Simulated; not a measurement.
Values are calculated unless marked as measured or tabulated.
Hs0.5+, configuration [Rn] 5f14 6d6.5 7s1 (fractional occupations, a model configuration).

Level of theory: scalar-relativistic Kohn-Sham, SCAN, spin-unpolarised, spherical densities, finite nucleus; meta-GGA in the generalised Kohn-Sham scheme; Fermi nuclear charge, rms radius 5.97 fm (estimated from 0.836 A^(1/3) + 0.57 fm) (a radial shooting solver on a logarithmic mesh with Libxc functionals).

Energy parts (eV):
| part | energy |
|---|---|
| total | -1157334.97 |
| kinetic | 1486524.88 |
| electron-nucleus | -3043542.34 |
| Hartree | 417027.87 |
| exchange-correlation | -17345.38 |

Orbitals (lengths in bohr, moments of r in powers of bohr; <r^-3> diverges for s and p1/2; r(90%) holds 90 % of the orbital's charge):
orbital,occ.,eigenvalue (eV),<r^2>,r(90%),<r^-3>,<1/r>
1s,2,-174297.1,0.0001598,0.0199,-,170.6
2s,2,-34898.50,0.002332,0.0696,-,40.34
2p,6,-26883.82,0.002340,0.0717,97520,29.85
3s,2,-9272.430,0.01509,0.169,-,14.51
3p,6,-7116.479,0.01763,0.185,25280,11.66
3d,10,-5699.119,0.01499,0.175,2335,10.55
4s,2,-2599.530,0.06766,0.350,-,6.346
4p,6,-1899.577,0.08378,0.391,7218,5.275
4d,10,-1357.200,0.09050,0.413,626.4,4.730
4f,14,-839.5211,0.08295,0.408,146.3,4.375
5s,2,-647.1646,0.2665,0.686,-,2.975
5p,6,-418.1853,0.3511,0.791,1979,2.475
5d,10,-224.0814,0.4572,0.916,150.3,2.108
6s,2,-106.7947,1.185,1.46,-,1.310
6p,6,-50.2981,1.917,1.88,336.6,0.9958
5f,14,-46.2567,0.7548,1.22,23.48,1.630
7s,1,-11.4614,8.086,3.90,-,0.4722
6d,6.5,-8.7489,4.944,3.17,11.91,0.6281

The highest occupied level is 6d at -8.749 eV. The electron density at the nucleus is 2.819e+07 e/bohr^3 (large components only). The density falls to 0.001 e/bohr^3 at r = 4.38 bohr. Summed over all electrons, <r^2> = 74.88 bohr^2, which gives a Langevin (diamagnetic) susceptibility term of -59.3 x 10^-6 cm^3/mol.

Run time: the run behind this needed 0.19 s of wall time on one thread (processor not recorded).
